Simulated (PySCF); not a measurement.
Start geometry of cis-Ti(SMe2)2F4 (`C[S](C)->[Ti]([F])([F])([F])([F])<-[S](C)C`) from GFN2-xTB (Å):
```
atom  x, y, z in Å
Ti1   -0.700   -0.047   -0.754
S2    -0.573   -0.062    2.022
C3    -1.789   -1.438    2.167
C4    -1.606    1.349    2.257
H5    -2.527   -1.355    1.420
H6    -2.146   -1.423    3.194
H7    -1.133   -2.346    2.013
H8    -2.447    1.317    1.503
H9    -2.121    1.312    3.331
H10   -1.131    2.243    2.172
F11   -0.602    0.067   -2.463
S12    2.051   -0.005   -0.522
C13    2.172    1.442   -1.690
C14    2.178   -1.354   -1.723
H15    1.506    1.337   -2.459
H16    3.267    1.439   -2.035
H17    2.108    2.337   -1.068
H18    1.460   -1.244   -2.517
H19    3.232   -1.363   -2.137
H20    1.987   -2.265   -1.183
F21   -2.535    0.043   -0.620
F22   -0.378    1.599   -0.401
F23   -0.414   -1.593   -0.531
```

Problem. What comes out of this run: PySCF, PBE0-D3(BJ)/def2-SVP geometry optimisation, gas phase?

Solution. 
```
atom  x, y, z in Å
Ti1   -0.7342    0.0228   -0.7212
S2    -0.6550   -0.0321    1.9719
C3    -1.7586   -1.4314    2.2422
C4    -1.7535    1.3565    2.3046
H5    -2.6663   -1.3062    1.6354
H6    -2.0029   -1.5318    3.3085
H7    -1.2161   -2.3180    1.8905
H8    -2.6602    1.2644    1.6904
H9    -2.0025    1.4064    3.3730
H10   -1.2072    2.2576    1.9991
F11   -0.5285    0.0469   -2.4675
S12    1.9620   -0.0042   -0.6632
C13    2.2762    1.4154   -1.7275
C14    2.2428   -1.3729   -1.8010
H15    1.6605    1.3400   -2.6345
H16    3.3440    1.4836   -1.9769
H17    1.9634    2.2985   -1.1563
H18    1.6299   -1.2342   -2.7027
H19    3.3088   -1.4548   -2.0538
H20    1.9048   -2.2765   -1.2783
F21   -2.4789    0.0322   -0.4993
F22   -0.3743    1.7347   -0.3470
F23   -0.3971   -1.7073   -0.4080
```

The energy falls by 1.765 eV over 12 energy and gradient evaluations, the largest force component goes from 0.1615 to 4.4e-04 Eh/bohr, and the atoms move by 0.167 Å rms after alignment. The bond that changes most is Ti1–F23 (ends: titanium bonded to 4 F and 2 S; fluorine bonded to Ti), which lengthens by 0.202 Å. Bonds longer at the end by more than 0.005 Å: 11 of 22; shorter: 11. Among the angles that change most is H15–C13–H17, from 118.3° to 109.0°. Among the dihedrals that turn most is Ti1–S12–C13–H17, from 90° to 70°. Rotational constants go from 936.6, 514.4, 472.6 to 969.7, 485.8, 469.4 MHz. The orientation of the end geometry is arbitrary; only internal coordinates are fixed.

The run used 239 basis functions and 97 SCF cycles in all. On 2 threads of an Intel Xeon 6975P-C, no GPU, shared host, this took 3.6 min wall, 8.6 min CPU and 1.6 GiB of memory at its peak.

Not checked by PBE0-D3(BJ)/def2-SVP frequencies.
